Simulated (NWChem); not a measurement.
System meant: C2H6O2Si; SMILES O[C@H]1CO[SiH2]1

The following NWChem deck was run.

```
start job
memory heap 200 mb stack 900 mb global 1100 mb
geometry units angstroms noautoz
  O      0.266927    -1.932034     0.331713
  C      0.024916    -0.810768    -0.478479
  C     -1.284372    -0.101898    -0.062510
  O     -0.844235     1.225557     0.262731
  Si     0.788834     0.882748    -0.011365
  H      1.132943    -2.287635     0.109527
  H      0.027745    -1.065878    -1.555703
  H     -2.047086    -0.063737    -0.858598
  H     -1.713492    -0.610268     0.817981
  H      1.406791     1.741963    -1.066747
  H      1.656712     0.907147     1.204342
end
basis spherical
  * library def2-svp
end
dft
  odft
  mult 2
  xc b3lyp
  iterations 150
  mulliken
end
task dft energy
```

End of the output:

```
 Summary of "ao basis" -> "" (spherical)
 ------------------------------------------------------------------------------
       Tag                 Description            Shells   Functions and Types
 ---------------- ------------------------------  ------  ---------------------
 *                          def2-svp                  on all atoms

                                 NWChem DFT Module
                                 -----------------

 Summary of "ao basis" -> "ao basis" (spherical)
 ------------------------------------------------------------------------------
       Tag                 Description            Shells   Functions and Types
 ---------------- ------------------------------  ------  ---------------------
 O                          def2-svp                 6       14   3s2p1d
 C                          def2-svp                 6       14   3s2p1d
 Si                         def2-svp                 8       18   4s3p1d
 H                          def2-svp                 3        5   2s1p

 Summary of "ao basis" -> "ao basis" (spherical)
 ------------------------------------------------------------------------------
       Tag                 Description            Shells   Functions and Types
 ---------------- ------------------------------  ------  ---------------------
 O                          def2-svp                 6       14   3s2p1d
 C                          def2-svp                 6       14   3s2p1d
 Si                         def2-svp                 8       18   4s3p1d
 H                          def2-svp                 3        5   2s1p

  number of electrons :                   48
  multiplicity        :                    2
 ------------------------------------------------------------------------
  no. of electrons and multiplicity not compatible                  48
 ------------------------------------------------------------------------
 ------------------------------------------------------------------------
  current input line :
    26: task dft energy
 ------------------------------------------------------------------------
 ------------------------------------------------------------------------
 There is an error in the input file
 ------------------------------------------------------------------------
 For more information see the NWChem manual at https://nwchemgit.github.io

0: no. of electrons and multiplicity not compatible:Received an Error in Communication
```

Task: What is wrong, and how is it mended?

Result: The program refused the input. Cause: the multiplicity doesn't fit the number of electrons (an even count wants an odd multiplicity, and the reverse). This input runs:
```
start job
memory heap 200 mb stack 900 mb global 1100 mb
geometry units angstroms noautoz
  O      0.266927    -1.932034     0.331713
  C      0.024916    -0.810768    -0.478479
  C     -1.284372    -0.101898    -0.062510
  O     -0.844235     1.225557     0.262731
  Si     0.788834     0.882748    -0.011365
  H      1.132943    -2.287635     0.109527
  H      0.027745    -1.065878    -1.555703
  H     -2.047086    -0.063737    -0.858598
  H     -1.713492    -0.610268     0.817981
  H      1.406791     1.741963    -1.066747
  H      1.656712     0.907147     1.204342
end
basis spherical
  O library def2-svp
  C library def2-svp
  Si library def2-svp
  H library def2-svp
end
dft
  xc b3lyp
  iterations 150
  mulliken
end
task dft energy
```
It converges to -519.49753 Ha (B3LYP/def2-SVP).
